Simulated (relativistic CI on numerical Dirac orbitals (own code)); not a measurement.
## Level scheme of Ac53+

Calculated at this level of theory: Dirac-Coulomb-Breit CI, orbitals from a KLI potential per configuration, model QED, unscaled Slater integrals (own radial code, finite nucleus).

CI space (outside the closed core [Ar] 3d10): 4s2.4p6, 4s2.4p5.4d, 4s2.4p5.4f, 4s.4p6.4d, 4s.4p6.4f, 4p6.4d.4f, 4s2.4p5.5s, 4p6.4d2, 4p5.4d3, 4p5.4d2.4f, 4p5.4d2.5s, 4p6.4f2, 4p5.4d.4f2, 4p5.4f3, 4p5.4f2.5s. Double excitations out of closed p, d and f shells are left out; levels of such configurations are missing from the list, as are those of other unlisted configurations, and high levels can miss mixing partners.

```tsv
No.	Configuration	Term	J	E (eV)	%	Lifetime (s)	jj configuration (%)
1	4s2.4p6	1S	0	0.000	100		closed (100)
2	4s2.4p5.4d	3P°	0	202.515	100		4p3/2^3 4d3/2 (100)
3	4s2.4p5.4d	3P°	1	209.800	68	6.17e-11	4p3/2^3 4d3/2 (97)
4	4s2.4p5.4d	3F°	3	212.496	56	2.59e-02	4p3/2^3 4d3/2 (100)
5	4s2.4p5.4d	3D°	2	214.493	53	1.77e-03	4p3/2^3 4d3/2 (100)
6	4s2.4p5.4d	3F°	4	259.296	100	1.67e-06	4p3/2^3 4d5/2 (100)
7	4s2.4p5.4d	1D°	2	262.701	47	1.15e-06	4p3/2^3 4d5/2 (100)
8	4s2.4p5.4d	3D°	3	269.767	70	1.05e-06	4p3/2^3 4d5/2 (100)
9	4s2.4p5.4d	1P°	1	292.708	53	5.29e-13	4p3/2^3 4d5/2 (95)
10	4s2.4p5.4d	3F°	2	460.717	73	6.46e-09	4p1/2 4p3/2^4 4d3/2 (100)
11	4s2.4p5.4d	1P°	1	487.103	46	1.42e-13	4p1/2 4p3/2^4 4d3/2 (98)
12	4s2.4p5.4f	3D	1	507.898	97	1.75e-12	4p3/2^3 4f5/2 (97)
13	4s2.4p5.4d	3P°	2	513.410	45	6.39e-09	4p1/2 4p3/2^4 4d5/2 (100)
14	4s2.4p5.4f	3D	2	515.641	66	1.43e-12	4p3/2^3 4f5/2 (86)
15	4s2.4p5.4d	3F°	3	516.765	43	6.18e-09	4p1/2 4p3/2^4 4d5/2 (100)
16	4s2.4p5.4f	3G	4	517.431	55	1.13e-12	4p3/2^3 4f5/2 (100)
17	4s2.4p5.4f	3F	3	521.683	54	1.08e-12	4p3/2^3 4f5/2 (98)
18	4s2.4p5.4f	3G	5	529.335	100	1.58e-12	4p3/2^3 4f7/2 (100)
19	4s2.4p5.4f	1F	3	532.835	48	1.71e-12	4p3/2^3 4f7/2 (98)
20	4s2.4p5.4f	3F	4	538.355	70	1.50e-12	4p3/2^3 4f7/2 (100)
21	4s2.4p5.4f	1D	2	539.869	64	1.81e-12	4p3/2^3 4f7/2 (86)
22	4s.4p6.4d	3D	1	624.763	97	1.70e-13	4s 4d3/2 (97)
23	4s.4p6.4d	3D	2	628.022	69	1.89e-13	4s 4d3/2 (97)
24	4s.4p6.4d	3D	3	672.932	98	1.99e-13	4s 4d5/2 (98)
25	4s.4p6.4d	1D	2	683.927	71	1.97e-13	4s 4d5/2 (98)
26	4s2.4p5.4f	3G	3	767.711	72	1.11e-12	4p1/2 4p3/2^4 4f5/2 (100)
27	4s2.4p5.4f	3F	2	776.517	44	1.03e-12	4p1/2 4p3/2^4 4f5/2 (99)
28	4s2.4p5.4f	3D	3	784.618	52	1.08e-12	4p1/2 4p3/2^4 4f7/2 (98)
29	4s2.4p5.4f	3G	4	785.055	40	1.58e-12	4p1/2 4p3/2^4 4f7/2 (100)
30	4s.4p6.4f	3F°	2	928.655	100	1.81e-13	4s 4f5/2 (100)
```

Energies count from the lowest computed level; ° marks odd parity; lifetimes are radiative, by E1, M1, E2, M2, E3 decay to levels of this space only; some are left blank where a channel outside the calculation adds to the decay or the decay crosses a small, uncertain gap. Filled j subshells are mostly left out of the jj labels.

The mean weight of the leading LS term, summed over parents, in these 30 levels is 68 %, and that of the leading jj configuration (from the same eigenvectors) 98 %, so jj coupling describes them better and the LS labels are nominal.

At this charge energies of transitions that change n are usually good to better than 1 %, and those within a shell (Δn = 0) to a few per cent.

LS names give the leading component of a level, which can be under half, so a name can repeat, a term be missing and a line seem to break the LS rules.

Timing: the calculation behind this took 1.6 s of wall time on one thread of Intel Xeon 6975P-C (Granite Rapids). The host was shared, so the time is rough.
